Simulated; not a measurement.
Input (CCSD(T)/STO-3G):

Input:
```yaml
crystal:
  periodic: [false, false, false]
  atoms:
    - {symbol: O, position_ang: [1.42178023, -0.15785977, -0.27437465]}
    - {symbol: S, position_ang: [0.12557724, -0.00871813, 0.29948988]}
    - {symbol: F, position_ang: [-0.61887949, 1.23295668, -0.16291058]}
    - {symbol: F, position_ang: [-0.86817359, -1.07713799, -0.12562729]}
basis:
  gaussian:
    orbitals: STO-3G
total_charge: 1
magnetization: {spin_polarized: true, initial_magnetization: 1}
correlation: {method: ccsd_t, electrons: outside_noble_gas}
```

End of the output:

```
determinant -18028.95325754 eV, -662.5518117510 hartree, with singles and doubles -18032.16474791 eV, -662.6698318455 hartree
8 core orbitals not correlated
reference -18030.27495277 eV, -662.6003831551 hartree; 13, 12 occupied and 3, 4 virtual orbitals, 313 factors
second order -2.58418323 eV of doubles, -0.00000000 eV of singles
coupled cluster: 0.05 GiB planned
cycle   1  -3.51639400 eV  change   -1.9e-3 eV  update   5.3e-3
cycle   2  -3.51974815 eV  change   -3.4e-3 eV  update   4.3e-3
cycle   3  -3.52345342 eV  change   -3.7e-3 eV  update   2.7e-3
cycle   4  -3.52628586 eV  change   -2.8e-3 eV  update   1.3e-3
cycle   5  -3.52969673 eV  change   -3.4e-3 eV  update   5.0e-4
cycle   6  -3.53072777 eV  change   -1.0e-3 eV  update   2.0e-4
cycle   7  -3.53078393 eV  change   -5.6e-5 eV  update   7.0e-5
cycle   8  -3.53078438 eV  change   -4.6e-7 eV  update   2.9e-5
perturbative correction -0.17386281 eV, -0.0063893405 hartree
Total energy: -18033.97959997 eV, -662.7365264285 hartree
```
